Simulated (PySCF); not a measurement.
C₄H₃F₃O₂.
Numbering: `[CH3:1][O:2][C:3](=[O:4])[C:5]([F:6])=[C:7]([F:8])[F:9]` (hydrogens: H10, H11, H12 on C1)

Structure used (PBE0-D3(BJ)/def2-TZVP), in Å, numbered top down from 1:
```
atom  x, y, z in Å
C1    -2.2413    0.2985   -0.3455
O2    -0.8641    0.2040   -0.7016
C3    -0.0383   -0.0256    0.3168
O4    -0.3717   -0.1496    1.4654
C5     1.3534   -0.1094   -0.1545
F6     1.5906    0.0518   -1.4565
C7     2.3988   -0.3397    0.6430
F8     3.6206   -0.4109    0.1945
F9     2.3429   -0.5174    1.9243
H10   -2.3994    1.1230    0.3504
H11   -2.7731    0.4755   -1.2768
H12   -2.5791   -0.6277    0.1205
```

Computed with PySCF at wB97X-D/pcSseg-2, non-relativistic, on one gas-phase PBE0-D3(BJ)/def2-TZVP geometry that isn't relaxed in the solvent. The solvent is an IEF-PCM continuum (cavity from Bondi-type radii × 1.2). Only the electrostatic response of the medium enters.

Gas phase at wB97X-D/pcSseg-2: HOMO -9.76 eV, LUMO 0.43 eV, dipole 1.47 D.

Problem. What does the continuum do to the energy, the frontier levels and the dipole at wB97X-D/pcSseg-2 in chloroform?

Solution. 
```csv
solvent,ε,E(solvent) − E(gas) (kJ/mol),polarisation term (kJ/mol),distortion of the solute (kJ/mol),HOMO (eV),LUMO (eV),dipole (D)
chloroform,4.711,-15.36,-16.66,1.30,-9.73,0.45,1.68
```

The first energy column is the sum of the next two and covers electrostatics alone.

Problem. Which radius a makes the point-dipole formula ΔE = −[(ε − 1)/(2ε + 1)]·μ²/a³ give the value in chloroform, with the gas-phase dipole?

Solution. μ = 0.580 au and |ΔE| = 0.00585 Eh give a = 1.45 Å; the farthest nucleus lies 3.64 Å from the centroid of the nuclei, so such a sphere wouldn't even hold the nuclei. The formula assumes a rigid point dipole at the centre of a sphere.

Problem. Give the dipole vector in the frame of the coordinates (D, pointing from negative to positive charge), gas and chloroform.

Solution. Gas (-1.18, 0.24, -0.85), solvent (-1.29, 0.27, -1.05). Its length changes by +14 % and its direction by 4°.

Note: wB97X-D ran without an empirical dispersion term, which enters the total energy and its gradient alone.

Two timed runs behind this (wB97X-D/pcSseg-2 NMR shielding; inputs of 12 atoms) took 91 s of wall time each, on one thread of Arm Neoverse V2. The hosts were shared with other jobs, which can slow a run.
